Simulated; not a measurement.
All-electron atom: No26+ in [Xe] 4f14 5d8 (the NIST ground configuration). All-electron calculation, Dirac Kohn-Sham, relativistic LDA (MacDonald-Vosko exchange, VWN5 correlation), spin-unpolarised, spherical densities, finite nucleus; open shells fill j = l - 1/2 first; Fermi nuclear charge, rms radius 5.9 fm (estimated from 0.836 A^(1/3) + 0.57 fm). Program: a radial shooting solver on a logarithmic mesh with Libxc functionals.

Normalised radial functions P(r) = r R(r) (large component), r in bohr:

```
   r/bohr * 4f7/2, o 5p3/2 (the largest magnitude, 1.95, reaches the edge; | marks zero, & curves that meet)
0.0006419                             &
0.0009576                             &
 0.001417                             &
 0.002114                             &
 0.003129                             *o
 0.004668                             *o
 0.006908                             * o
  0.01031                             *  o
  0.01537                             *    o
  0.02275                             *      o
  0.03394                             |*    o
  0.05023                             | &
  0.07494                       o     |     *
   0.1109                    o        |            *
   0.1654                             |  o                  *
   0.2468                             |            o             *
   0.3653                           o |                    *
   0.5449        o                    |        *
   0.8064              o              | *
    1.203                          o  *
     1.78                             &
```

4f7/2: eigenvalue -1281.2 eV, 0 radial nodes, <r> = 0.294 bohr, 90 % of the charge inside 0.448 bohr. 5p3/2: eigenvalue -901.71 eV, 3 radial nodes at r = 0.0551, 0.154, 0.356 bohr, <r> = 0.607 bohr, 90 % of the charge inside 0.852 bohr.

The calculation behind this needed 0.14 s of wall time on one thread (processor not recorded).
